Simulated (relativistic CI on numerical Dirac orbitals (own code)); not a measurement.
Method of calculation: Dirac-Coulomb-Breit CI, separate exchange-only KLI orbitals for each configuration, QED by a radiative potential, unscaled Slater integrals (own radial code, finite nucleus).

The strongest absorption lines from the ground level of an ion, among the configurations computed and to levels below about 396 eV (vacuum wavelength in Å, gf): 31.464 (0.048), 31.624 (1.7), 31.768 (0.024), 31.840 (0.048), 31.931 (0.81), 32.063 (0.06), 32.143 (0.035), 32.245 (0.025).

Task: Which ion is it?
A. Fm⁵³⁺
B. Fm⁴⁹⁺
C. Fm⁵¹⁺
D. Hs⁵⁹⁺

Result: C. Fm⁵¹⁺ has 49 electrons and the ground level 4s2 4p6 4d10 4f3 4I°_9/2; the strongest line goes to 4s2 4p6 4d9 4f4 4I_9/2. The pattern of lines fixes the number of electrons, and along that sequence the line energies rise steadily with the charge (about as its square where n changes within one kind of shell, about linearly where n is kept but much faster in heavy ions where fine structure, which grows about as Z⁴, sets the gap, and irregularly where shells cross), which fixes Z. Configurations outside the model, such as inner-shell arrays, can give stronger lines. At this charge energies of transitions that change n are usually good to better than 1 %, and those within a shell (Δn = 0) to a few per cent.

LS names give the leading component of a level, which can be under half, so a name can repeat, a term be missing and a line seem to break the LS rules.

Run time: the run behind this needed 1.3 s of wall time on one thread (processor not recorded).
